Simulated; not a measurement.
Q: These are the eigenvalues of the occupied orbitals of an atom or ion with whole-number occupations (hartree). Method: Dirac Kohn-Sham, LDA (Slater exchange, Perdew-Wang correlation), spin-unpolarised, spherical densities, finite nucleus; Fermi nuclear charge, rms radius of each element as measured or else 0.836 A^(1/3) + 0.57 fm; computed with a radial shooting solver on a logarithmic mesh with Libxc functionals.

| orbital | eigenvalue |
|---|---|
| 1s1/2 | -5917.350 |
| 2s1/2 | -1167.614 |
| 2p1/2 | -1134.133 |
| 2p3/2 | -856.1754 |
| 3s1/2 | -308.2747 |
| 3p1/2 | -292.2643 |
| 3p3/2 | -226.0652 |
| 3d3/2 | -200.8287 |
| 3d5/2 | -188.6334 |
| 4s1/2 | -85.97732 |
| 4p1/2 | -78.34332 |
| 4p3/2 | -59.97575 |
| 4d3/2 | -47.96205 |
| 4d5/2 | -44.80616 |
| 4f5/2 | -28.96707 |
| 4f7/2 | -28.06557 |
| 5s1/2 | -22.19353 |
| 5p1/2 | -18.91809 |
| 5p3/2 | -13.92247 |
| 5d3/2 | -9.13359 |
| 5d5/2 | -8.40574 |
| 6s1/2 | -5.10512 |
| 6p1/2 | -4.03685 |
| 6p3/2 | -3.12170 |
| 5f5/2 | -2.98074 |
| 5f7/2 | -2.85434 |
| 6d3/2 | -1.86738 |
| 7d3/2 | -0.82841 |

Which element is it, and in what charge state? The configuration may be excited. Open shells, if any, fill j = l - 1/2 first.

A: Z = 105, dubnium, charge +4: Db4+ in [Hg] 5f14 6p4 6d1 7d2. The list shows which subshells hold electrons but not how many an open one holds; the 1s level, -5917.3 hartree, gives Z - s = 108.8 by -(Z - s)^2/2, which with screening and relativity narrows Z to a few neighbours, and the depths of the outer levels then fix element, charge and occupations together.

Time and hardware: the calculation behind this took 0.29 s on one thread of Arm Neoverse N1. The host was shared with other jobs, which can slow a run.
